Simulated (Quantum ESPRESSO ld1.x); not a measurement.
Results of a calculation; reference values are marked as such.
Task: The aim is the radium ion Ra2+ in [Rn]. This ld1.x (Quantum ESPRESSO 7.5) run was made with `OMP_NUM_THREADS=1 ld1.x < ld1.in > ld1.out`. Can the result be used? Name any fault.

```
 &input
    zed=0.0,
    iswitch=1,
    rel=0,
    lsd=1,
    dft='PW',
    config='[Rn]',
    verbosity='high',
    prefix='ld1',
    max_out_wfc=37,
    file_charge='ld1.rho',
 /
```

Output (excerpt):

```
     Program LD1 v.7.5 starts

WARNING: Atom    not found
```

Result: No (crashed). The line at issue: zed=0.0. A zed of zero is read as not set; no element symbol is given either, so there is no nucleus and the run dies. The sound input gives -23088.1218 hartree.

Run times: of two timed runs behind this (1 unconverged or failed), the shorter lasted 0.62 s of wall time and the longer 0.72 s, on one thread of Intel Xeon at 2.6 GHz. The hosts were shared, so the times are rough.
